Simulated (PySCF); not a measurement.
The vertical singlet excitations below were computed for one of the candidates. Computed with TDDFT wB97X-D/def2-SVPD, vertical, gas phase, core orbitals frozen in the response in PySCF. Geometries: PBE0-D3(BJ)/def2-SVP, one conformer each.

| state | E (eV) | f |
| --- | --- | --- |
| S1 | 7.19 | 0.0010 |
| S2 | 7.34 | 0.0001 |
| S3 | 7.66 | 0.0034 |
| S4 | 7.79 | 0.039 |
| S5 | 7.92 | 0.012 |
| S6 | 8.09 | 0.0068 |
| S7 | 8.24 | 0.037 |
| S8 | 8.34 | 0.076 |
| S9 | 8.50 | 0.0005 |
| S10 | 8.63 | 0.0095 |

Triplets computed (Tamm–Dancoff): 6.23, 6.77, 6.90, 7.00 eV.

Orbital energies (eV): HOMO-3 -11.87, HOMO-2 -11.80, HOMO-1 -10.26, HOMO -9.98, LUMO 1.37, LUMO+1 1.66, LUMO+2 2.09.

Question: Which candidate is it? All have the formula C6H12BNO.
A. `C/C=C\N(C=O)B(C)C`
B. `CC#CC[C@@H](C)OBN`
C. `[BH3-][O+]1C[C@@H](C)C[C@@H]1C#N`
D. `B(CC#CC)(OCC)N`

Answer: C. Its S1, at 7.19 eV, is the highest among the candidates; the nearest of the others has S1 at 6.55 eV. S1 is HOMO→LUMO (73%), HOMO→LUMO+1 (11%). Löwdin shares by element: HOMO hydrogen 37% or more, boron 37%, oxygen 15%; LUMO carbon 36% or more, nitrogen 28%, oxygen 10% (atoms not listed hold the other 27%). At the same level the other candidates give, for their lowest levels:
- `CC#CCB(N)OCC`: 6.55 eV (f 0.000); 6.67 eV (f 0.011); 6.77 eV (f 0.007); 6.83 eV (f 0.001); 6.86 eV (f 0.001); T1 5.49 eV; HOMO -8.72, LUMO 1.81 eV
- `C/C=C\N(C=O)B(C)C`: 5.15 eV (f 0.001); 5.92 eV (f 0.075); 6.69 eV (f 0.259); 6.95 eV (f 0.024); 7.04 eV (f 0.006); T1 4.34 eV; HOMO -9.03, LUMO 1.08 eV
- `CC#CC[C@@H](C)OBN`: 6.50 eV (f 0.000); 6.76 eV (f 0.008); 6.80 eV (f 0.000); 6.95 eV (f 0.035); 7.12 eV (f 0.012); T1 5.43 eV; HOMO -8.97, LUMO 1.94 eV

Timing: 4 timed runs behind this (TDDFT wB97X-D/def2-SVPD; inputs of 21 atoms) needed 5.6 to 15 min of wall time each, on one thread of various Arm Neoverse processors. The hosts were shared with other jobs, which can slow a run.
